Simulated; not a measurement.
Nudged elastic band run: Cl3FH2OSn

input.yaml

```yaml
crystal:
  periodic: [false, false, false]
  atoms:
    - { symbol: Sn, position_ang: [0.037856, -0.015972, -0.044876] }
    - { symbol: Cl, position_ang: [0.18518, -0.045152, 2.312423] }
    - { symbol: O, position_ang: [1.896652, -0.001884, -0.66735] }
    - { symbol: H, position_ang: [2.281172, -0.888778, -0.664969] }
    - { symbol: Cl, position_ang: [-0.821594, 1.968108, -0.84778] }
    - { symbol: Cl, position_ang: [-0.911695, -1.980408, -0.835164] }
    - { symbol: F, position_ang: [-2.458467, 0.020465, 1.099469] }
    - { symbol: H, position_ang: [-2.041206, -0.008479, 1.933047] }
basis:
  gaussian: { orbitals: def2-SVP }
hamiltonian:
  xc: pbe0
  dispersion: d4
neb:
  order_check: false
  images: 9
  f_tol: 0.05
  max_iterations: 60
  final_atoms:
    - { symbol: Sn, position_ang: [-0.5119363, 0.11864991, -0.64948982] }
    - { symbol: Cl, position_ang: [0.31725144, -1.07525057, 2.67656194] }
    - { symbol: O, position_ang: [1.36971585, 0.18251908, -0.15840906] }
    - { symbol: H, position_ang: [1.47632252, -0.2327345, 0.71554086] }
    - { symbol: Cl, position_ang: [-0.99323462, 1.76642703, -2.18448588] }
    - { symbol: Cl, position_ang: [-1.29122999, -1.93559659, -1.36130885] }
    - { symbol: F, position_ang: [-1.53576851, 0.53042077, 0.96228075] }
    - { symbol: H, position_ang: [-0.66322239, -0.30653512, 2.28411006] }
  initial_path:
    images:
      - { positions_ang: [[0.037856, -0.015972, -0.044876], [0.18518, -0.045152, 2.312423], [1.896652, -0.001884, -0.66735], [2.281172, -0.888778, -0.664969], [-0.821594, 1.968108, -0.84778], [-0.911695, -1.980408, -0.835164], [-2.458467, 0.020465, 1.099469], [-2.041206, -0.008479, 1.933047]] }
      - { positions_ang: [[0.03145524, -0.0125329, -0.03483785], [0.13780015, -0.0380753, 2.40287687], [1.89079453, -0.00060213, -0.65561618], [2.26223136, -0.90041889, -0.67646315], [-0.87990956, 1.96860089, -0.84079771], [-0.95162613, -1.97684561, -0.83383088], [-2.38022788, 0.0159152, 1.00885553], [-1.94261971, -0.00814127, 1.91461338]] }
      - { positions_ang: [[0.02505447, -0.00909379, -0.0247997], [0.09042031, -0.0309986, 2.49333073], [1.88493706, 0.00067975, -0.64388236], [2.24329073, -0.91205977, -0.68795731], [-0.93822512, 1.96909378, -0.83381542], [-0.99155725, -1.97328323, -0.83249776], [-2.30198876, 0.01136541, 0.91824205], [-1.84403343, -0.00780354, 1.89617976]] }
      - { positions_ang: [[0.01865371, -0.00565469, -0.01476155], [0.04304046, -0.0239219, 2.5837846], [1.87907958, 0.00196162, -0.63214854], [2.22435009, -0.92370066, -0.69945146], [-0.99654067, 1.96958667, -0.82683314], [-1.03148838, -1.96972084, -0.83116463], [-2.22374965, 0.00681561, 0.82762858], [-1.74544714, -0.00746581, 1.87774615]] }
      - { positions_ang: [[0.01225295, -0.00221559, -0.00472341], [-0.00433939, -0.0168452, 2.67423847], [1.87322211, 0.0032435, -0.62041471], [2.20540945, -0.93534155, -0.71094562], [-1.05485623, 1.97007956, -0.81985085], [-1.0714195, -1.96615846, -0.82983151], [-2.14551053, 0.00226581, 0.7370151], [-1.64686086, -0.00712808, 1.85931253]] }
      - { positions_ang: [[0.00585218, 0.00122351, 0.00531474], [-0.05171923, -0.0097685, 2.76469234], [1.86736464, 0.00452537, -0.60868089], [2.18646882, -0.94698243, -0.72243977], [-1.11317179, 1.97057245, -0.81286856], [-1.11135063, -1.96259607, -0.82849839], [-2.06727141, -0.00228398, 0.64640163], [-1.54827457, -0.00679035, 1.84087891]] }
      - { positions_ang: [[-0.09770552, 0.02470879, -0.12564617], [0.0220749, -0.22286492, 2.74706626], [1.76783488, 0.04012411, -0.51862653], [2.04443956, -0.80413285, -0.43484365], [-1.08918436, 1.92974337, -1.08719202], [-1.1473265, -1.95719617, -0.93506048], [-1.96097083, 0.10425697, 0.70957745], [-1.37126414, -0.0667393, 1.92952514]] }
      - { positions_ang: [[-0.20126321, 0.04819407, -0.25660708], [0.09586904, -0.43596133, 2.72944018], [1.66830513, 0.07572286, -0.42857216], [1.9024103, -0.66128326, -0.14724752], [-1.06519692, 1.88891428, -1.36151549], [-1.18330237, -1.95179628, -1.04162257], [-1.85467025, 0.21079792, 0.77275328], [-1.1942537, -0.12668826, 2.01817137]] }
      - { positions_ang: [[-0.30482091, 0.07167935, -0.387568], [0.16966317, -0.64905775, 2.7118141], [1.56877537, 0.1113216, -0.33851779], [1.76038104, -0.51843367, 0.1403486], [-1.04120949, 1.8480852, -1.63583895], [-1.21927824, -1.94639638, -1.14818467], [-1.74836967, 0.31733887, 0.8359291], [-1.01724326, -0.18663721, 2.1068176]] }
      - { positions_ang: [[-0.40837861, 0.09516463, -0.51852891], [0.2434573, -0.86215416, 2.69418802], [1.46924561, 0.14692034, -0.24846342], [1.61835178, -0.37558409, 0.42794473], [-1.01722206, 1.80725611, -1.91016242], [-1.25525412, -1.94099649, -1.25474676], [-1.64206909, 0.42387982, 0.89910492], [-0.84023283, -0.24658617, 2.19546383]] }
      - { positions_ang: [[-0.5119363, 0.11864991, -0.64948982], [0.31725144, -1.07525057, 2.67656194], [1.36971585, 0.18251908, -0.15840906], [1.47632252, -0.2327345, 0.71554086], [-0.99323462, 1.76642703, -2.18448588], [-1.29122999, -1.93559659, -1.36130885], [-1.53576851, 0.53042077, 0.96228075], [-0.66322239, -0.30653512, 2.28411006]] }
```

Command:

```bash
$ dft run input.yaml --threads 4 --pin off --max-ram 5120MiB --backend cpu --events-out ev --progress --plain --runs-dir out
```

Output, in part (warnings, iteration lines, the closing report on the highest movable image, with atoms numbered from 0):

```
NEB end point (image 0): max|allowed force component| = 2.274e-2 eV/Å (the criterion of neb.relax_end_points is 1.000e-2)
NEB end point (image 10): max|allowed force component| = 2.719e-2 eV/Å (the criterion of neb.relax_end_points is 1.000e-2)
NEB iter   1: max|band force component| = 1.129e1 eV/Å  barrier→ = 2.2095 eV  barrier← = 1.9180 eV  Δτ_max = 0.2000 Å  (319 SCF iters)
NEB iter   2: max|band force component| = 2.681e0 eV/Å  barrier→ = 1.0226 eV  barrier← = 0.7310 eV  Δτ_max = 0.1995 Å  (277 SCF iters)
NEB iter   3: max|band force component| = 1.235e0 eV/Å  barrier→ = 0.7507 eV  barrier← = 0.4592 eV  Δτ_max = 0.2000 Å  (284 SCF iters)
NEB iter   4: max|band force component| = 6.962e-1 eV/Å  barrier→ = 0.7100 eV  barrier← = 0.4185 eV  Δτ_max = 0.1996 Å  (276 SCF iters)
NEB iter   5: max|band force component| = 4.953e-1 eV/Å  barrier→ = 0.6793 eV  barrier← = 0.3878 eV  CI = image 6  Δτ_max = 0.1987 Å  (281 SCF iters)
NEB iter   6: max|band force component| = 4.735e-1 eV/Å  barrier→ = 0.6592 eV  barrier← = 0.3677 eV  CI = image 6  Δτ_max = 0.1982 Å  (286 SCF iters)
NEB iter   7: max|band force component| = 5.332e-1 eV/Å  barrier→ = 0.6385 eV  barrier← = 0.3470 eV  CI = image 6  Δτ_max = 0.0999 Å  (276 SCF iters)
NEB iter   8: max|band force component| = 4.634e-1 eV/Å  barrier→ = 0.6207 eV  barrier← = 0.3292 eV  CI = image 6  Δτ_max = 0.0995 Å  (279 SCF iters)
NEB iter   9: max|band force component| = 4.517e-1 eV/Å  barrier→ = 0.6051 eV  barrier← = 0.3136 eV  CI = image 6  Δτ_max = 0.0990 Å  (280 SCF iters)
NEB iter  10: max|band force component| = 3.504e-1 eV/Å  barrier→ = 0.5918 eV  barrier← = 0.3003 eV  CI = image 6  Δτ_max = 0.0979 Å  (281 SCF iters)
NEB iter  11: max|band force component| = 2.800e-1 eV/Å  barrier→ = 0.5801 eV  barrier← = 0.2886 eV  CI = image 6  Δτ_max = 0.0989 Å  (282 SCF iters)
NEB iter  12: max|band force component| = 3.206e-1 eV/Å  barrier→ = 0.5728 eV  barrier← = 0.2813 eV  CI = image 6  Δτ_max = 0.0503 Å  (283 SCF iters)
NEB iter  13: max|band force component| = 1.427e-1 eV/Å  barrier→ = 0.5714 eV  barrier← = 0.2799 eV  CI = image 6  Δτ_max = 0.1002 Å  (271 SCF iters)
NEB iter  14: max|band force component| = 2.836e0 eV/Å  barrier→ = 0.5714 eV  barrier← = 0.2799 eV  CI = image 6  Δτ_max = 0.0498 Å  (277 SCF iters)
NEB iter  15: max|band force component| = 2.375e-1 eV/Å  barrier→ = 0.5713 eV  barrier← = 0.2798 eV  CI = image 6  Δτ_max = 0.0999 Å  (253 SCF iters)
NEB iter  16: max|band force component| = 7.141e-2 eV/Å  barrier→ = 0.5713 eV  barrier← = 0.2798 eV  CI = image 6  Δτ_max = 0.0389 Å  (234 SCF iters)
NEB iter  17: max|band force component| = 3.156e-2 eV/Å  barrier→ = 0.5713 eV  barrier← = 0.2798 eV  CI = image 6  Δτ_max = 0.0000 Å  (497 SCF iters)
Total energy: -48166.94789515 eV, -1770.1026864167 hartree
Atom 0 at    -0.384624    -0.042047    -0.339757 Å, force    -0.000720     0.000118     0.000360 eV/Å
Atom 1 at     0.022653    -1.212965     2.111126 Å, force     0.002692    -0.002284     0.000207 eV/Å
Atom 2 at     1.539533     0.271396    -0.288958 Å, force     0.001674     0.000840    -0.001298 eV/Å
Atom 3 at     1.911460    -0.214675     0.462255 Å, force    -0.000976    -0.000820     0.000744 eV/Å
Atom 4 at    -1.123935     1.608539    -1.785946 Å, force     0.000089    -0.000025     0.000130 eV/Å
Atom 5 at    -1.339622    -2.003619    -1.104999 Å, force    -0.000051     0.000023    -0.000070 eV/Å
Atom 6 at    -1.494180     0.717815     1.258737 Å, force    -0.000477     0.000099    -0.001097 eV/Å
Atom 7 at    -0.963387    -0.076544     1.972342 Å, force    -0.002231     0.002049     0.001022 eV/Å
Dipole moment:     0.109259    -0.119030     0.198482 e Å
```

The run converged. A vibrational analysis at the climbing image gives one clearly imaginary mode, 357i cm⁻¹: a first-order saddle point. The orbitals stay closed-shell, which can raise the energy where a bond breaks towards radicals; this wasn't checked here.

Final band (atoms are numbered from 1 in the order of the input):

```
image  path coordinate (Å)  energy (kJ/mol)  Sn1–Cl2 (Å)  F7–H8 (Å)  Sn1–F7 (Å)
    0                 0.00              0.0         2.36       0.93        2.75
    1                 0.59              0.6         2.37       0.93        2.73
    2                 1.17              4.4         2.38       0.93        2.68
    3                 1.76             14.4         2.40       0.94        2.60
    4                 2.35             24.3         2.43       0.95        2.48
    5                 2.93             33.9         2.49       0.97        2.33
    6                 3.52             55.1         2.75       1.19        2.09
    7                 3.87             42.8         2.98       1.50        1.99
    8                 4.23             32.3         3.27       1.69        1.96
    9                 4.58             28.7         3.49       1.78        1.95
   10                 4.94             28.1         3.63       1.79        1.95
```

Time of the run: 6.1 min on 4 threads of Arm Neoverse V1, with other jobs on the host, peak memory 0.3 GiB.
